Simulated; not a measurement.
Reactions of ClFH$_{4}$OSi$_{2}$ (`O[SiH](Cl)[SiH2]F`).

Calculated with an electronic-structure code (gas phase, PBE0-D4/def2-TZVP geometries, no zero-point term in ΔE). CCSD(T)/CBS adds triple-zeta CCSD(T) − MP2 to the extrapolated MP2 energy (def2 sets, frozen cores). This one scheme is used for every species. Double bonds are as drawn, so ΔE can hold a change between cis and trans. DFT in def2-TZVPP. For Ge outer-core shells are correlated without core-valence functions, which leaves a few kJ/mol of doubt a bond. Scalar relativity is left out up to krypton. One conformer a species, not always the lowest.

| reaction | B2PLYP (kJ/mol) | PBE-D4 (kJ/mol) | CCSD(T)/CBS(def2) (kJ/mol) |
| --- | --- | --- | --- |
| `O[SiH](Cl)[SiH2]F` + `O[SiH2]N[SiH](O)Cl` → `O[Si@@H](Cl)N[Si@@H](O)Cl` + `O[SiH2][SiH2]F` | -9 | -7 | -9 |
| `O[SiH](Cl)[SiH2]F` + `[OH][GeH3]` → `O[SiH](Cl)[O][GeH3]` + `F[SiH3]` | -158 | -126 | -157 |
| `O[SiH](Cl)[SiH2]F` + `CCC(C)Cl` → `F[SiH2][SiH](Cl)Cl` + `CCC(C)O` | 26 | 20 | 26 |
| `O[SiH](Cl)[SiH2]F` + `F[Si](F)(Cl)O[SiH3]` → `O[SiH](Cl)O[Si](F)(F)Cl` + `F[SiH2][SiH3]` | -32 | -35 | -35 |
| `O[SiH](Cl)[SiH2]F` + `[SiH3]OBO[SiH3]` → `F[SiH2][SiH2]Cl` + `OB(O[SiH3])O[SiH3]` | -15 | -20 | -17 |
| `O[SiH](Cl)[SiH2]F` + `N[CH2][GeH2][OH]` → `[OH][GeH2][CH2][SiH](O)Cl` + `N[SiH2]F` | -214 | -193 | -218 |
| `O[SiH](Cl)[SiH2]F` + `NC(=S)[SiH2]O` → `O[Si@H](Cl)[Si@@H](O)F` + `NC([SiH3])=S` | -9 | -13 | -10 |
| `O[SiH](Cl)[SiH2]F` + `C/C(S)=C/N` → `C[SiH2][SiH](O)Cl` + `N/C=C(/F)S` | 173 | 152 | 177 |

Largest T1 diagnostic: 0.018, for `NC([SiH3])=S`.

Wall times of runs on species here (5 to 15 atoms): PBE-D4/def2-TZVPP single point (25 runs), 0.4 to 5.5 s each on 2 to 4 threads, plus one NVIDIA H100 GPU for 5 of the runs; PBE0-D4/def2-TZVP vibrational analysis (15 runs), 7.5 s to 3.6 min each on 2 to 4 threads. They ran on various AMD EPYC, Arm Neoverse and Intel Xeon processors (where recorded). Some hosts and some GPUs were shared, and the program was a development build.
